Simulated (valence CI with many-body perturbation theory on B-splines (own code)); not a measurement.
## Es⁸⁶⁺: electric-dipole lines

Calculated by relativistic CI+MBPT: three valence electrons over a frozen Dirac-Fock core [Ne], radial functions for each j: 11 s, 11 p, 10 d, 8 f, 5 g, 2 h, with the one-electron correlation potential Σ1, the two-electron term Σ2, the three-electron term Σ3, Breit, model QED; selected CI, second order for the rest, scaled by the run's own slope (own B-spline code, finite nucleus).

No measured spectrum was set against this ion. As an estimate, large intervals hold to a few tenths of a per cent, small ones and those within an open d or f shell to about a per cent.

Lines 1 to 50 of 573 in falling wavelength, among levels below 516.76 Ry, chosen from the strongest by gf and those to the six lowest levels. Wavelengths and rates use the calculated energies. Electric multipoles are in the length gauge with retardation, E1 and E2 with the static RPA response of the core. Weak lines are less certain than strong ones. Lines between different terms over intervals too small for the method are left out, as are lines whose strength nearly cancels. The highest levels of a list are the least certain.

Levels are named by their leading jj configuration (3d3/2^4 stands for four electrons in 3d with j = 3/2), which in mixed levels can hold well under half, so a name can repeat and another be missing. Letters in brackets count levels of one name in rising energy.

```
λ vac (Å)                          Upper                       Lower   A (s⁻¹)  log gf  Branch %
    110.4         (3s 3p1/2 4p1/2) J=3/2         (3s 3p1/2 4s) J=3/2  1.39e+10   -0.99       0.0
    102.1             (3s^2 4p1/2) J=1/2             (3s^2 4s) J=1/2  2.98e+10   -1.03       0.0
    89.94     (3s 3p1/2 4p1/2) J=1/2 [b]         (3s 3p1/2 4s) J=3/2  3.88e+10   -1.03       0.0
    54.27     (3s 3p1/2 3p3/2) J=3/2 [a]          (3s^2 3p3/2) J=3/2  3.88e+09   -2.16       1.3
    52.99      (3p1/2 3d3/2 3d5/2) J=9/2  (3s 3d3/2 3d5/2) J=7/2 [b]  2.19e+10   -1.04       1.8
    49.11     (3s 3p1/2 3d3/2) J=3/2 [a]  (3s 3p1/2 3p3/2) J=3/2 [b]  1.71e+09   -2.61       1.2
    48.41         (3s 3p1/2 3p3/2) J=5/2          (3s^2 3p3/2) J=3/2  3.47e+10   -1.14      95.8
    48.22         (3s 3p1/2 3d5/2) J=7/2          (3s^2 3d5/2) J=5/2  5.05e+10   -0.85       4.4
    47.28          (3p1/2 3d5/2^2) J=9/2          (3s 3d5/2^2) J=7/2  6.83e+10   -0.64       3.1
    47.10      (3p1/2 3d3/2 3d5/2) J=9/2  (3s 3d3/2 3d5/2) J=7/2 [a]  3.22e+10   -0.97       2.6
    46.33          (3p1/2 3d5/2^2) J=5/2          (3s 3d5/2^2) J=3/2  5.82e+10   -0.95       2.2
    45.33  (3p1/2 3p3/2 3d5/2) J=5/2 [a]  (3s 3p3/2 3d5/2) J=3/2 [a]  4.84e+10   -1.05       0.4
    45.28      (3p1/2 3p3/2 3d3/2) J=7/2      (3s 3p3/2 3d3/2) J=7/2  3.77e+10   -1.03       0.1
    45.20     (3s 3p1/2 3d3/2) J=3/2 [a]      (3s 3p1/2 3p3/2) J=5/2  5.60e+09   -2.16       3.8
    44.86             (3s 3p1/2^2) J=1/2          (3s^2 3p1/2) J=1/2  8.96e+10   -1.27     100.0
    44.61     (3s 3p1/2 3p3/2) J=3/2 [b]          (3s^2 3p3/2) J=3/2  5.65e+10   -1.17       1.0
    43.89         (3s 3p1/2 3d3/2) J=5/2  (3s 3p1/2 3p3/2) J=3/2 [b]  2.52e+10   -1.36      40.4
    43.88          (3p1/2^2 3p3/2) J=3/2  (3s 3p1/2 3p3/2) J=3/2 [b]  7.91e+10   -1.04       2.1
    43.80          (3p1/2 3d5/2^2) J=3/2          (3s 3d5/2^2) J=5/2  8.95e+10   -0.99       3.1
    43.44          (3p1/2^2 3d5/2) J=5/2      (3s 3p1/2 3d5/2) J=3/2  6.95e+10   -0.93       5.1
    43.07          (3p1/2 3d5/2^2) J=5/2          (3s 3d5/2^2) J=5/2  6.38e+10   -0.97       2.4
    42.99          (3p1/2 3d5/2^2) J=7/2          (3s 3d5/2^2) J=9/2  8.82e+10   -0.71       3.4
    42.98  (3p1/2 3p3/2 3d5/2) J=3/2 [a]  (3s 3p3/2 3d5/2) J=5/2 [a]  8.59e+10   -1.02       0.4
    42.82  (3p1/2 3p3/2 3d3/2) J=5/2 [a]  (3s 3p3/2 3d3/2) J=5/2 [a]  6.40e+10   -0.98       0.4
    42.81          (3p1/2^2 3d5/2) J=5/2  (3s 3p1/2 3d5/2) J=5/2 [b]  7.20e+10   -0.93       5.3
    42.73  (3p1/2 3d3/2 3d5/2) J=7/2 [b]      (3s 3d3/2 3d5/2) J=9/2  8.09e+10   -0.75       0.2
    42.44  (3p1/2 3p3/2 3d5/2) J=7/2 [b]  (3s 3p3/2 3d5/2) J=7/2 [a]  4.09e+10   -1.05       0.3
    41.75          (3p1/2 3d5/2^2) J=9/2          (3s 3d5/2^2) J=9/2  5.65e+10   -0.83       2.6
    41.55             (3p1/2^2 4s) J=1/2         (3s 3p1/2 4s) J=3/2  1.71e+11   -1.05       0.1
    41.29         (3s 3p1/2 3p3/2) J=1/2          (3s^2 3p3/2) J=3/2  6.73e+10   -1.46       0.1
    41.13          (3p1/2 3p3/2^2) J=3/2          (3s 3p3/2^2) J=5/2  1.09e+11   -0.96       0.3
    41.07  (3p1/2 3p3/2 3d5/2) J=5/2 [b]  (3s 3p3/2 3d5/2) J=7/2 [a]  7.17e+10   -0.96       0.3
    41.06     (3s 3p1/2 3d3/2) J=3/2 [a]  (3s 3p1/2 3p3/2) J=3/2 [a]  2.14e+10   -1.66      14.4
    40.96          (3p1/2^2 3d3/2) J=3/2       (3p1/2^2 3p3/2) J=3/2  9.65e+10   -1.01      31.4
    40.96          (3p1/2^2 3d3/2) J=3/2      (3s 3p1/2 3d3/2) J=5/2  1.47e+11   -0.83      47.9
    40.74  (3p1/2 3p3/2 3d5/2) J=7/2 [a]      (3s 3p3/2 3d5/2) J=9/2  1.03e+11   -0.69       0.4
    40.74         (3s 3p1/2 3d3/2) J=5/2      (3s 3p1/2 3p3/2) J=5/2  1.83e+10   -1.56      29.3
    40.73          (3p1/2^2 3p3/2) J=3/2      (3s 3p1/2 3p3/2) J=5/2  1.22e+11   -0.92       3.2
    40.72          (3p1/2^2 3d5/2) J=5/2      (3s 3p1/2 3d5/2) J=7/2  1.35e+11   -0.70       9.9
    40.67  (3p1/2 3p3/2 3d3/2) J=5/2 [b]      (3s 3p3/2 3d3/2) J=7/2  1.08e+11   -0.79       0.2
    39.93      (3p1/2 3p3/2 3d5/2) J=9/2      (3s 3p3/2 3d5/2) J=9/2  7.20e+10   -0.76       0.7
    38.60      (3p1/2 3d3/2 3d5/2) J=9/2   (3p1/2 3p3/2 3d5/2) J=9/2  5.81e+10   -0.89       4.7
    38.19         (3s 3p1/2 3d3/2) J=1/2  (3s 3p1/2 3p3/2) J=3/2 [b]  5.85e+09   -2.59       0.0
    37.34          (3p1/2^2 3p3/2) J=3/2  (3s 3p1/2 3p3/2) J=3/2 [a]  1.78e+10   -1.83       0.5
    35.97     (3s 3p1/2 3d3/2) J=3/2 [b]  (3s 3p1/2 3p3/2) J=3/2 [b]  2.39e+09   -2.73       0.0
    35.53             (3s^2 3d3/2) J=3/2          (3s^2 3p3/2) J=3/2  3.15e+08   -3.62       0.0
    33.83     (3s 3p1/2 3d3/2) J=3/2 [b]      (3s 3p1/2 3p3/2) J=5/2  2.80e+10   -1.72       0.0
    33.14         (3s 3p1/2 3d3/2) J=1/2  (3s 3p1/2 3p3/2) J=3/2 [a]  1.14e+10   -2.42       0.0
    31.45     (3s 3p1/2 3d3/2) J=3/2 [b]  (3s 3p1/2 3p3/2) J=3/2 [a]  1.65e+08   -4.01       0.0
    21.93          (3p1/2 3d5/2^2) J=9/2  (3s 3d3/2 3d5/2) J=7/2 [b]  1.47e+11   -0.97       6.7
```

Question: How does gf follow from A for the line at 40.67 Å?

Answer: gf = 1.4992 × (2J+1)_upper × A / σ², with σ = 2458628 cm⁻¹ and 2J+1 = 6: gf = 0.161.

Time and hardware: the calculation behind this took 28 s of wall time on one thread of AMD EPYC 9R45 (Zen 5). The host was shared, so the time is rough.
